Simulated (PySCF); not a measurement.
**Atomic charges by several schemes**

Compound: Hf(C5H4Cl)Cl3, C5H4Cl4Hf (singlet state).
Cartesian coordinates in Å at the PBE0-D3(BJ)/def2-SVP level; atoms count from 1:
```xyz
14
C5H4Cl4Hf angstrom
Hf     0.074    0.029   -1.355
C      0.529   -0.986    0.895
Cl     1.407   -2.458    0.946
C     -0.877   -0.874    0.781
C     -1.184    0.508    0.740
C      0.029    1.236    0.823
C      1.098    0.311    0.915
H     -1.577   -1.706    0.727
H     -2.180    0.937    0.638
H      0.126    2.321    0.798
H      2.160    0.538    0.984
Cl     2.294    0.044   -2.133
Cl    -0.956    1.887   -2.362
Cl    -0.963   -1.831   -2.353
```

Density: PBE0/pcSseg-1 (def2-TZVP on Hf) (PySCF); schemes: Mulliken and ESP-fitted. Isolated species at its PBE0-D3(BJ)/def2-SVP geometry, gas phase. Atoms past krypton carry effective core potentials; spin–orbit coupling is left out.

Q: Do the Mulliken and ESP-fitted schemes agree on where the charge is lowest?

A: All schemes agree: Mulliken Cl13 (-0.307); ESP-fitted Cl13 (-0.217).

Q: For which atoms does the sign change between the 2 schemes (beyond +0.03 e in one, beyond −0.03 e in another)?

A: For none.

Q: Tabulate the Mulliken and ESP-fitted charges.

A: In e:

```json
{"atom": "Hf1", "environment": "hafnium bonded to 5 C and 3 Cl", "Mulliken": "+0.899", "ESP-fitted": "+0.527"}
{"atom": "C2", "environment": "carbon bonded to 2 C, Cl and Hf", "Mulliken": "-0.206", "ESP-fitted": "-0.175"}
{"atom": "Cl3", "environment": "chlorine bonded to C", "Mulliken": "-0.003", "ESP-fitted": "+0.010"}
{"atom": "C4", "environment": "carbon bonded to 2 C, Hf and H", "Mulliken": "-0.049", "ESP-fitted": "+0.015"}
{"atom": "C5", "environment": "carbon bonded to 2 C, Hf and H", "Mulliken": "-0.090", "ESP-fitted": "-0.184"}
{"atom": "C6", "environment": "carbon bonded to 2 C, Hf and H", "Mulliken": "-0.089", "ESP-fitted": "-0.184"}
{"atom": "C7", "environment": "carbon bonded to 2 C, Hf and H", "Mulliken": "-0.051", "ESP-fitted": "+0.012"}
{"atom": "H8", "environment": "hydrogen on C4", "Mulliken": "+0.120", "ESP-fitted": "+0.133"}
{"atom": "H9", "environment": "hydrogen on C5", "Mulliken": "+0.131", "ESP-fitted": "+0.174"}
{"atom": "H10", "environment": "hydrogen on C6", "Mulliken": "+0.131", "ESP-fitted": "+0.176"}
{"atom": "H11", "environment": "hydrogen on C7", "Mulliken": "+0.120", "ESP-fitted": "+0.134"}
{"atom": "Cl12", "environment": "chlorine bonded to Hf", "Mulliken": "-0.303", "ESP-fitted": "-0.211"}
{"atom": "Cl13", "environment": "chlorine bonded to Hf", "Mulliken": "-0.307", "ESP-fitted": "-0.217"}
{"atom": "Cl14", "environment": "chlorine bonded to Hf", "Mulliken": "-0.302", "ESP-fitted": "-0.211"}
```

Mean size of the charges over all atoms: Mulliken 0.200 e, ESP-fitted 0.169 e. Each set sums to the total charge, 0, to within 0.001 e. The ESP scheme fits charges at the nuclei, held to the total charge, to the electrostatic potential on points at 1.4 to 2.0 times the van der Waals radii.

Q: How many electrons does the Mulliken scheme count on C4?

A: Z − q = 6 − (-0.049) = 6.049.

Q: Sum the charges by element, for elements with more than one atom.

A: 
```csv
element,atoms,Mulliken,ESP-fitted
C,5,-0.485,-0.516
Cl,4,-0.915,-0.629
H,4,+0.501,+0.618
```

The PBE0/pcSseg-1 Hf:def2-TZVP NMR shielding run behind this (14 atoms in its input) took 75 s of wall time on one thread of Arm Neoverse V1, with a peak memory of 1.5 GiB. The host was shared, so the time is rough.
